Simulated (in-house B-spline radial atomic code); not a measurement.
Atomic self-consistent-field run: Rn³⁺. Computed with a radial B-spline atomic code at the basis-set limit: Dirac-Hartree-Fock, average of configuration, Fermi nucleus of rms radius 5.6915 fm.

Command:
```bash
python run_scf.py task.json out
```
Settings (nuclear radius in fm, mass in u):
```
Z                86
configuration    [Xe] 4f14 5d10 6s2 6p3
hamiltonian      dirac
method           hf
spin_polarised   False
nucleus          fermi
rms_radius       5.6915
atomic_mass      222.01758
speed_of_light   137.035999084
```

Output (hartree, bohr):
```
 radial grid: 77 intervals, B-splines of order 8, outer radius 51.8919 bohr

 iter        energy (Eh)    residual
    1      -23597.675623    1.28e+00
    2      -23599.584871    7.42e-02
    3      -23599.654351    2.88e-02
    4      -23599.663510    1.27e-02
    5      -23599.665036    2.59e-03
    6      -23599.665138    2.44e-04
    7      -23599.665139    4.49e-05
    8      -23599.665139    1.51e-05
    9      -23599.665139    7.00e-07

 total energy                    -23599.66514
 kinetic                           27943.3931
 electron-nucleus                 -60025.7721
 electron-electron                  8482.7139

 first-order corrections (not in the total)
   Gaunt                            32.8751
   retardation                      -3.4814
   frequency dependence             -0.7165
   self-energy                      25.4742
   Uehling                          -5.7570
   Wichmann-Kroll                    0.2824
   recoil                            0.0342

 orbital      occ     eigenvalue          <r>       <r^2>       <1/r>       r_max    small
 1s1/2      2.000     -3642.2824    0.0150432  0.00031531      109.17    0.009128  1.09e-01
 2s1/2      2.000      -669.9669    0.0624987  0.00469411     27.2406     0.05362  2.54e-02
 2p1/2      2.000      -643.4995    0.0510969  0.00328667     27.1497     0.03895  2.54e-02
 2p3/2      4.000      -542.2725    0.0604835  0.00445756     21.0719      0.0471  2.21e-02
 3s1/2      2.000      -167.9964      0.16232   0.0303037     9.97989      0.1509  8.63e-03
 3p1/2      2.000      -156.0601     0.153248   0.0274786     9.87597      0.1404  8.56e-03
 3p3/2      4.000      -132.8967     0.170189   0.0336748     8.28585      0.1566  7.59e-03
 3d3/2      4.000      -113.7337     0.147633   0.0255888     8.16767      0.1213  7.45e-03
 3d5/2      6.000      -108.9257     0.152729   0.0272587     7.82533      0.1257  7.19e-03
 4s1/2      2.000       -42.4769     0.356237    0.143296     4.24157      0.3379  3.01e-03
 4p1/2      2.000       -37.1817     0.356445    0.144602     4.12992      0.3351  2.91e-03
 4p3/2      4.000       -31.2833     0.390054    0.172867     3.60296      0.3667  2.57e-03
 4d3/2      4.000       -22.7118     0.391225    0.176543     3.40858      0.3567  2.36e-03
 4d5/2      6.000       -21.6026     0.401956    0.186122     3.28944      0.3664  2.26e-03
 5s1/2      2.000        -9.5642     0.775624    0.672361     1.79003       0.724  8.44e-04
 5p1/2      2.000        -7.5605     0.818583     0.75293      1.6753      0.7528  7.59e-04
 5p3/2      4.000        -6.3279     0.897454    0.904782     1.48792      0.8227  6.50e-04
 4f5/2      6.000       -10.3573     0.403235    0.192174     2.97623      0.3196  1.90e-03
 4f7/2      8.000       -10.0917     0.408866    0.197446     2.93128       0.324  1.86e-03
 5d3/2      4.000        -3.3354       1.0474     1.25069     1.25192      0.9173  4.79e-04
 5d5/2      6.000        -3.1631      1.08059     1.33096     1.20691      0.9444  4.51e-04
 6s1/2      2.000        -2.0780        1.807     3.64531    0.720009       1.639  1.78e-04
 6p1/2      1.000        -1.5710      2.03194     4.62033     0.63387       1.823  1.41e-04
 6p3/2      2.000        -1.3876      2.23409     5.57496    0.567884       2.009  1.17e-04

 Slater integrals (Eh)
   F0(6s1/2,6s1/2)               0.497609
   F0(6s1/2,6p1/2)               0.467061
   G1(6s1/2,6p1/2)               0.319307
   F0(6s1/2,6p3/2)               0.440167
   G1(6s1/2,6p3/2)               0.270140
   F0(6p1/2,6p1/2)               0.442723
   F0(6p1/2,6p3/2)               0.420706
   G2(6p1/2,6p3/2)               0.224104
   F0(6p3/2,6p3/2)               0.402691
   F2(6p3/2,6p3/2)               0.222099
```


For the Dirac Hamiltonian the kinetic term is c α·p + (β - 1)c².

Run time: a run of the calculation behind this took 1.7 s on one thread (processor not recorded).
